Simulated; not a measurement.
Total energies of SiC₃ from the program at PBE0-D4/def2-TZVP, gas phase (1 Eh = 27.2114 eV = 2625.5 kJ/mol). The reference geometry is relaxed at PBE-D4/def2-TZVP.

```xyz
4

Si    1.5782   -0.1158    0.0264
C    -0.1305   -0.0332    0.7400
C    -0.0996    0.0503   -0.7438
C    -1.3481    0.0987   -0.0225
```

```
                 state                     geometry  energy (Eh)
      charge 0 singlet                    reference   -403.34719
      charge 1 doublet                    reference   -403.01312
      charge 1 doublet  relaxed at PBE-D4/def2-TZVP   -403.02879
      charge 0 triplet  relaxed at PBE-D4/def2-TZVP   -403.32125
      charge 0 quintet  relaxed at PBE-D4/def2-TZVP   -403.21281
free Si atom (triplet)                            –   -289.24943
 free C atom (triplet)                            –    -37.80537
```

Task: Work out the vertical ionisation energy to the doublet.

Result: E(charge 1 doublet) − E(charge 0 singlet) = -403.01312 − (-403.34719) = 0.33407 Eh = 9.09 eV. For comparison, −ε of the highest occupied level is 6.86 eV at this level, 2.23 eV less.

Task: How much does the charge 1 doublet relax, and what is the adiabatic ionisation energy?

Result: Relaxation: -403.01312 − (-403.02879) = 0.01567 Eh = 0.43 eV. Adiabatic ionisation energy: 0.31840 Eh = 8.66 eV, without zero-point energy. 

Task: Which of the charge 0 states is lowest, and how far above it are the others?

Result: The singlet. triplet: -403.32125 − (-403.34719) = 0.02594 Eh = 68.1 kJ/mol; quintet: -403.21281 − (-403.34719) = 0.13438 Eh = 352.8 kJ/mol.

Task: What is the binding energy per atom against free atoms?

Result: Atoms: 1 × (-289.24943) + 3 × (-37.80537) = -402.66554 Eh. Binding: -402.66554 − (-403.34719) = 0.68165 Eh = 18.55 eV, or 4.64 eV for each of 4 atoms (no zero-point energy, no counterpoise term).

The structure comes from a short search, and lower isomers may exist.

Run times: 5 timed runs behind this (PBE0-D4/def2-TZVP single point; inputs of 4 atoms) needed 0.7 to 1.4 s of wall time each (median 1.2 s), on 4 threads of Arm Neoverse V2. Launch command: `dft run in.yaml --threads 4 --pin off --events-out ev --progress --plain --max-ram 3916MiB`. The hosts were shared, so the times are rough. The program was a development build.
